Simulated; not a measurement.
Spin states of InF, started from a rough parent molecule geometry. Each multiplicity (1, 3) was relaxed separately, from its own r2SCANh/def2-TZVP with def2 ECPs geometry; that of the singlet:

```xyz
2

In    -0.5308    -0.4321    -0.7205
F      0.5308     0.4321     0.7205
```

Charge 0. Energies are electronic, without zero-point terms. Runs at multiplicity 5 are not shown (unconverged, doubtful or too high), so this orders the listed states alone. The multiplicity alone is fixed; the spatial state is the one that the search reached.

Question: Which multiplicity is lowest with frozen-core CCSD(T)/def2-TZVP with def2 ECPs (restricted for the singlet, unrestricted otherwise), and by how much?

Answer: Singlet < triplet. The singlet lies lowest; the triplet follows 87.2 kcal/mol above it.

```json
[
 {"state": "singlet", "ΔE (kcal/mol)": "0.0", "<S²> of the reference": "0.00", "point group": "C∞v", "bonding": "same bonds", "Hessian": "minimum"},
 {"state": "triplet", "ΔE (kcal/mol)": "87.2", "<S²> of the reference": "2.01", "point group": "C∞v", "bonding": "same bonds", "Hessian": "minimum"}
]
```

- singlet: Bonds (Å): In1–F2 1.988.
- triplet: Bond lengths (Å): In1–F2 1.951.

Frozen orbitals beyond the core potentials: 5. Spin–orbit coupling is left out, which matters for heavy atoms.
